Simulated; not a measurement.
Spin polarisation of the 6d2 shell in neutral thorium. Start: [Rn] 6d(up 1, down 1) 7s2; electrons of 6d are moved from spin down to spin up, other shells keep equal spins. All-electron calculation, scalar-relativistic Kohn-Sham, PBEsol, spin-polarised, spherical densities, finite nucleus; Fermi nuclear charge, rms radius of each element as measured or else 0.836 A^(1/3) + 0.57 fm. Program: a radial shooting solver on a logarithmic mesh with Libxc functionals.

moment (Bohr magnetons)	E - E(0) (eV)	e(6d up) (eV)	e(6d down) (eV)	7s down minus up (eV)	6p down minus up (eV)	6s down minus up (eV)
0	0.000	-3.109	-3.109	0.000	0.000	0.000
0.5	-0.028	-3.217	-2.990	0.185	0.161	0.086
1	-0.114	-3.314	-2.859	0.372	0.322	0.172
1.5	-0.256	-3.400	-2.715	0.560	0.483	0.258
2	-0.456	-3.475	-2.559	0.752	0.645	0.344

At moment 2 the spin-polarisation energy is -0.456 eV and the 6d exchange splitting 0.916 eV, that is 0.458 eV per Bohr magneton; E = -I m^2/4 would give I = 0.456 eV.

Cost: 5 timed runs behind this took 0.4 to 0.42 s of wall time each (median 0.41 s), on one thread (processor not recorded).
